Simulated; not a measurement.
Values are calculated unless marked as measured or tabulated.
A nucleus of charge 93.4 with 93 electrons, 93 electrons, occupied as [Rn] 5f4 6d1 7s2.

Level of theory: Dirac Kohn-Sham, PBEsol, spin-unpolarised, spherical densities, finite nucleus; open shells fill j = l - 1/2 first; Fermi nuclear charge, rms radius 5.7436 fm (a radial shooting solver on a logarithmic mesh with Libxc functionals).

Energy parts (eV):
total: -793897.01
kinetic: 978680.57
electron-nucleus: -2054476.54
Hartree: 295088.00
exchange-correlation: -13189.04

Orbitals (lengths in bohr, moments of r in powers of bohr):
orbital  occ.  eigenvalue (eV)       <r^4>      <r^2>
1s1/2       2        -119952.0   1.813e-07  0.0002512
2s1/2       2        -22538.20  0.00002440   0.003690
2p1/2       2        -21770.73  0.00001386   0.002531
2p3/2       4        -17646.64  0.00002683   0.003693
3s1/2       2        -5721.741   0.0008669    0.02388
3p1/2       2        -5366.631   0.0007316    0.02139
3p3/2       4        -4412.748    0.001184    0.02749
3d3/2       4        -3843.410   0.0007461    0.02059
3d5/2       6        -3651.370   0.0008555    0.02221
4s1/2       2        -1474.716     0.01747     0.1104
4p1/2       2        -1312.887     0.01768     0.1098
4p3/2       4        -1062.188     0.02735     0.1370
4d3/2       4        -802.6977     0.02844     0.1358
4d5/2       6        -756.7823     0.03205     0.1444
4f5/2       6        -415.4159     0.03329     0.1369
4f7/2       8        -403.2909     0.03527     0.1411
5s1/2       2        -334.1565      0.3092     0.4697
5p1/2       2        -270.3501      0.3683     0.5082
5p3/2       4        -209.7370      0.5748     0.6345
5d3/2       4        -115.7689      0.9580     0.7971
5d5/2       6        -106.7278       1.094     0.8510
5f5/2       4          -8.8520       10.89      2.198
5f7/2       0          -7.8041       12.80      2.351
6s1/2       2         -54.1314       7.314      2.258
6p1/2       2         -35.3638       11.82      2.822
6p3/2       4         -25.2829       21.17      3.749
6d3/2       1          -5.3516       169.5      9.634
6d5/2       0          -4.7283       216.4      10.85
7s1/2       2          -6.6829       379.8      15.89

The highest occupied level is 6d3/2 at -5.352 eV. The configuration is held as typed, so some empty levels lie below it. Summed over all electrons, <r^2> = 92.94 bohr^2, which gives a Langevin (diamagnetic) susceptibility term of -73.6 x 10^-6 cm^3/mol. The density falls to 0.001 e/bohr^3 at r = 5.13 bohr. The electron density at the nucleus is 6.98e+06 e/bohr^3.

The calculation behind this took 0.3 s (wall time) on one thread (processor not recorded).
